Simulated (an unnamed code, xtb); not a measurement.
**C2H8ClNSi: which of two isomers lies lower**

We compare I, `C[Si@@H](Cl)CN`, a singlet, with II, `C[Si@@H](N)CCl`, a singlet. Both are isolated molecules in the gas phase, relaxed with B3LYP-D3(BJ)/def2-SVP; each stands in its lowest conformer found.

Runs give these differences E(II) − E(I): GFN2-xTB +41.4 kJ/mol; HF/STO-3G +79.0 kJ/mol (at GFN2-xTB geometries); r2SCAN-D4/def2-SVP +47.3 kJ/mol (at GFN2-xTB geometries).

Question: Estimate E(II) − E(I) at the level CCSD(T)/def2-SVP + ΔMP2/def2-TZVPP.

Answer: Calculated at CCSD(T)/def2-SVP + ΔMP2/def2-TZVPP: E(II) − E(I) = +35.3 kJ/mol, so structure I lies lower.

The same difference at several levels:

| level | geometry | E(II) − E(I) (kJ/mol) | departure from the last row (kJ/mol) | job, with rough time for the two |
| --- | --- | --- | --- | --- |
| GFN2-xTB | GFN2-xTB | +41.4 | +6.0 | optimisation |
| HF/STO-3G | GFN2-xTB | +79.0 | +43.6 | single point, 3.6 s |
| r2SCAN-D4/def2-SVP | GFN2-xTB | +47.3 | +11.9 | single point, 17 s |
| B3LYP-D3(BJ)/def2-SVP | B3LYP-D3(BJ)/def2-SVP | +48.6 | +13.3 | optimisation, 3.5 min |
| HF/def2-SVP | B3LYP-D3(BJ)/def2-SVP | +54.5 | +19.2 | part of the CCSD(T) run |
| MP2/def2-SVP | B3LYP-D3(BJ)/def2-SVP | +52.3 | +17.0 | part of the CCSD(T) run |
| CCSD(T)/def2-SVP | B3LYP-D3(BJ)/def2-SVP | +51.7 | +16.4 | single point |
| CCSD(T)/def2-SVP + ΔMP2/def2-TZVPP | B3LYP-D3(BJ)/def2-SVP | +35.3 |  | single point, 2.1 min |

As drawn, II has 1 N–Si, 1 C–Cl in place of 1 Cl–Si, 1 C–N.

None of the levels shown reverses the order. The largest departure from CCSD(T)/def2-SVP + ΔMP2/def2-TZVPP is that of HF/STO-3G, 43.6 kJ/mol. The last row adds to CCSD(T) the change of the MP2 difference between the two basis sets, here −16.4 kJ/mol, a large step that makes the value less sure.

With thermal terms from frequencies at re-optimised GFN2-xTB minima (ideal gas, soft modes damped towards free rotors, one conformer each, 298.15 K, 1 atm): the zero-point term adds −5.0 kJ/mol; ΔH is +31.2 and ΔG +29.9 kJ/mol.

The correlated steps freeze 13 core orbitals. Codes used: unnamed code, xtb 6.7.1; the last row on 2 threads of Intel(R) Xeon(R) Processor @ 2.50GHz (Skylake/Cascade Lake) on a shared host.
